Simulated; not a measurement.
Ideal-gas functions of C₄H₃Al (`C#CC#[C][AlH2]`) at 600 K and 1 bar, from a frequency run at PBE0-D4/def2-TZVP.

Molar mass 78.05 g/mol, point group C2v (symmetry number 2), electronic degeneracy 1, moments of inertia 3.881, 386.245, 390.126 u Å². Harmonic wavenumbers (cm⁻¹, unscaled): 93, 96, 273, 279, 458, 521, 551, 562, 611, 658, 684, 774, 1030, 1952, 1959, 2136, 2294, 3481.

Use S(trans) = R[1.5 ln M + 2.5 ln T − 1.1517]; rotational temperatures θ = 24.2544 K / I; S(rot) = R[ln(√π/σ · √(T³/θAθBθC)) + 1.5]; for each mode x = 1.438777 ν̃/T, S = R[x/(eˣ − 1) − ln(1 − e⁻ˣ)] and H = RT x/(eˣ − 1); 1 cm⁻¹ = 0.0119627 kJ/mol; R = 8.31446 J/(mol·K).

By hand: the entropy, in J/(mol·K).

Translation 177.7. Rotation: θ = 6.2495, 0.0628, 0.0622 K, giving 106.7. Vibration, mode by mode: 20.81, 20.54, 11.98, 11.81, 7.94, 6.98, 6.58, 6.44, 5.84, 5.33, 5.07, 4.27, 2.63, 0.44, 0.44, 0.31, 0.22, 0.02, in all 117.7. Electronic 0.0. Sum 402.1 J/(mol·K).

By hand: H − E and G − E in kJ/mol, counted from the electronic energy.

Zero-point energy ½ × 18412 × 0.0119627 = 110.1; thermal vibration 35.7; translation, rotation and pV give 4 RT = 20.0. H − E = 165.8 kJ/mol, and G − E = 165.8 − 600 × 402.1/1000 = -75.5 kJ/mol.

Vibration gives 29 % of the entropy, 41.4 J/(mol·K) of it from the modes under 150 cm⁻¹: soft modes count most, and the harmonic formula is weakest for them.

Wall times of runs on this molecule (8 atoms): PBE0-D4/def2-TZVP relaxation, 31 s; PBE0-D4/def2-TZVP vibrational analysis, 3.7 min. They ran on 2 threads of Arm Neoverse N1. The hosts were shared, so the times are rough. The program was a development build.
